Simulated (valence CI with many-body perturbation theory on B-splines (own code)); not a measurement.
Run record, Rf LXV

Calculated by relativistic CI+MBPT: four valence electrons over a frozen Dirac-Fock core [Kr], a basis of 9 s, 9 p, 10 d, 8 f, 5 g, 3 h, 1 i functions for each j, with the one-electron correlation potential Σ1 (screened to all orders), the two-electron term Σ2, the three-electron term Σ3, Breit, model QED; selected single and double excitations, second order for the rest (own B-spline code, finite nucleus).

Command, and the settings that its task file holds:

```sh
python run_cv.py task.json out
```

```
atom Rf  Z=104  mass_number=267  rms_radius_fm=5.9532
core [Kr]
valence 4d4
avg = 1
basis = L
breit = 1
cap = 40000
capref = 1200
cscale = 1
de = 0.0
dress = 0
eps = 2e-08
h = 0.27
hh = 1
l2 = 3
lcore = 6
maxit = 60
n2 = 5
natural = 1
nlev = 60
nno = [6, 6, 7, 6, 4, 3, 1]
nroot = 26
nsp = [3, 3, 3, 2, 1, 0, 0]
pt2 = 1
qed = 1
rpa = 1
s1 = 1
s2 = 1
s3 = 1
screen = 1
tol = 2e-05
```

It took 91 s on 1 thread of Arm Neoverse V2, on a shared host.

Log. The first blocks belong to the next ion, which gives the ionisation energy. Fields: 2J, parity (1 odd), roots, reference size, generating configurations, candidates as configurations/state functions, variational space P, stored matrix elements, Davidson steps; e2 is the range of second-order energies in hartree. The first line gives the box (bohr), its intervals, the orbitals and the steps of their self-consistent field. Window is the range of levels sought, series limit the energy at which the first omitted orbital would enter, core excitation an estimate of the first excitation out of the core, left out the lowest levels not solved, and shifts from estimates the range by which levels moved from their first estimate, all in cm⁻¹.

```
rmax 2.3 intervals 55 orbitals 81 references ['4d4', '4d3 4f', '4d2 4f2', '4d 4f3', '4d3 5s'] scf 3 t 1.2
2J=3 par=0 roots 2 ref 38 generators 3 cand 3050/7524 P 1220/3065 nnz 2.8e+06 it 4
2J=3 par=0 roots 2 ref 38 generators 5 cand 4785/12340 P 1737/4454 nnz 5.2e+06 it 4
   second order: generators 9 cand 5613/14015 e2 -0.00002 -0.00001
reference levels 697, estimated 21, window 1809057 1/cm; series limit 22414157, core excitation 2261321
2J=0 par=0 roots 3 ref 26 generators 7 cand 13752/34145 P 2440/4858 nnz 4.5e+06 it 4
2J=0 par=0 roots 3 ref 26 generators 8 cand 12574/31812 P 3436/7216 nnz 7.7e+06 it 5
   second order: generators 9 cand 11578/29454 e2 -0.00005 -0.00001
2J=2 par=0 roots 2 ref 44 generators 4 cand 11971/86058 P 1597/7996 nnz 1.6e+07 it 4
2J=2 par=0 roots 2 ref 44 generators 8 cand 13949/94826 P 2735/14035 nnz 4.4e+07 it 4
   second order: generators 8 cand 12811/88787 e2 -0.00007 -0.00004
2J=8 par=0 roots 4 ref 85 generators 3 cand 4537/35034 P 1025/7996 nnz 1.6e+07 it 5
2J=8 par=0 roots 4 ref 85 generators 9 cand 14708/182930 P 2971/24079 nnz 1.3e+08 it 6
   second order: generators 10 cand 12762/166847 e2 -0.00008 -0.00005
2J=4 par=0 roots 5 ref 78 generators 4 cand 12312/130354 P 1145/7988 nnz 1.5e+07 it 5
2J=4 par=0 roots 5 ref 78 generators 9 cand 14636/146829 P 3206/23198 nnz 1.1e+08 it 9
   second order: generators 10 cand 12575/131619 e2 -0.00008 -0.00004
2J=6 par=0 roots 4 ref 77 generators 4 cand 12355/155288 P 950/7997 nnz 1.6e+07 it 4
2J=6 par=0 roots 4 ref 77 generators 10 cand 14797/175726 P 2873/24141 nnz 1.3e+08 it 6
   second order: generators 11 cand 12874/159582 e2 -0.00011 -0.00007
2J=10 par=0 roots 1 ref 63 generators 1 cand 4316/30397 P 957/7999 nnz 2e+07 it 4
2J=10 par=0 roots 1 ref 63 generators 3 cand 12971/153440 P 2115/17202 nnz 7.5e+07 it 5
   second order: generators 6 cand 13355/159937 e2 -0.00009 -0.00009
2J=12 par=0 roots 1 ref 54 generators 1 cand 3834/23839 P 1213/7997 nnz 2e+07 it 4
2J=12 par=0 roots 1 ref 54 generators 4 cand 12161/128455 P 2263/14757 nnz 5.5e+07 it 5
   second order: generators 6 cand 12671/135955 e2 -0.00007 -0.00007
left out: unestimated 2631970, estimated 2607251, shifts from estimates 0 to 61
operators 2.9
```

The Davidson iterations converged.

No measured spectrum was set against this ion. As an estimate, large intervals hold to a few tenths of a per cent, small ones and those within an open d or f shell to about a per cent. The list stops below the first excitations out of the core. Only levels of the ground parity were solved; by the run's estimate the other parity begins above the list, which can be wrong where configurations are misplaced.

```yaml
Valence_energy: -680.2539 hartree
Ionisation_energy: "4490.8 eV (NIST: 4489 ± 24 eV (theoretical))"
Reference_configurations_for_the_orbitals: 4d4, 4d3 4f, 4d2 4f2, 4d 4f3, 4d3 5s
Radial_orbitals: 81
Box_radius: 2.297 bohr
Largest_variational_space: 24141
Lowest_levels: (4d3/2^4) J=0 0, (4d3/2^3 4d5/2) J=1 833010, (4d3/2^3 4d5/2) J=4 896970, (4d3/2^3 4d5/2) J=2 916870, (4d3/2^3 4d5/2) J=3 931020, (4d3/2^2 4d5/2^2) J=2 1707000, (4d3/2^2 4d5/2^2) J=0 1711400, (4d3/2^2 4d5/2^2) J=4 [a] 1729400, (4d3/2^2 4d5/2^2) J=3 [a] 1737200, (4d3/2^2 4d5/2^2) J=5 1756700, (4d3/2^2 4d5/2^2) J=6 1774600, (4d3/2^2 4d5/2^2) J=1 1784600, (4d3/2^2 4d5/2^2) J=3 [b] 1794600, (4d3/2^2 4d5/2^2) J=4 [b] 1803900 cm⁻¹
```

Levels are named by their leading jj configuration (3d3/2^4 stands for four electrons in 3d with j = 3/2), which in mixed levels can hold well under half, so a name can repeat and another be missing. Letters in brackets count levels of one name in rising energy.
